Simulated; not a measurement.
Results of a calculation; reference values are marked as such.
Tb I, configuration [Kr] 4d10 4f9 5s1 5p6 6s2 5d1 (not the ground configuration). Code: a radial shooting solver on a logarithmic mesh with Libxc functionals. Model: Dirac Kohn-Sham, PBE, spin-unpolarised, spherical densities, point nucleus; open shells are shared between the two j in proportion to 2j + 1.

Normalised radial functions P(r) = r R(r) (large component), r in bohr:

```
   r/bohr * 4f7/2, o 5d5/2, + 6p1/2 (the largest magnitude, 1.07, reaches the edge; | marks zero, & curves that meet)
0.0009044                             &
 0.001246                             &
 0.001715                             &
 0.002381                             &
 0.003279                             &
 0.004516                             &
 0.006219                             &
 0.008564                             &
  0.01189                             &
  0.01637                             &+
  0.02255                             &+
  0.03105                             &+
  0.04276                             *&
  0.05936                             *+o
  0.08174                             +* o
   0.1126                            +|  *o
    0.155                           + |   o *
   0.2135                            +| o        *
   0.2963                           o |+                *
   0.4081                       o     |  +                     *
    0.562                       o     | +                        *
    0.774                           + o                       *
    1.066                        +    |      o           *
    1.468                          +  |           * o
    2.038                             | +    *       o
    2.806                             |  *    +     o
    3.864                             |*        o +
    5.322                             *     o    +
    7.329                             *  o   +
    10.17                             *o +
    14.01                             &+
    19.29                             &
```

4f7/2: eigenvalue -6.319 eV, 0 radial nodes, <r> = 0.884 bohr, 90 % of the charge inside 1.54 bohr. 5d5/2: eigenvalue -2.369 eV, 2 radial nodes at r = 0.255, 0.783 bohr, <r> = 2.89 bohr, 90 % of the charge inside 4.78 bohr. 6p1/2 (empty): eigenvalue -1.505 eV, 4 radial nodes at r = 0.0880, 0.261, 0.650, 1.82 bohr, <r> = 5.34 bohr, 90 % of the charge inside 8.11 bohr.

Run time: the run behind this needed 0.23 s (wall time) on one thread (processor not recorded).
